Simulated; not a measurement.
Task: Calculated with a radial shooting solver on a logarithmic mesh with Libxc functionals: scalar-relativistic Kohn-Sham, PBE, spin-polarised, spherical densities, point nucleus; open shells are filled with parallel spins first (spin-orbit coupling, left out, can overturn this in heavy ions). Each species is in its NIST ground configuration. Rank Bk2+, Th2+, Ac2+, No2+, Md2+, Am2+, Cm2+, Np2+, Es2+, Fm2+, Lr2+, Pa2+, U2+, Pu2+, Cf2+ by Delta-SCF ionisation energy (eV), largest first.

Result: No2+ 28.559, Md2+ 27.490, Fm2+ 26.375, Es2+ 25.211, Am2+ 24.023, Cf2+ 23.991, Pu2+ 22.804, Bk2+ 22.707, Lr2+ 22.112, Np2+ 21.522, Cm2+ 21.348, U2+ 20.165, Pa2+ 18.268, Th2+ 17.839, Ac2+ 17.707.

Time and hardware: 30 timed runs behind this took 0.73 to 0.86 s of wall time each (median 0.78 s), on one thread (processor not recorded).
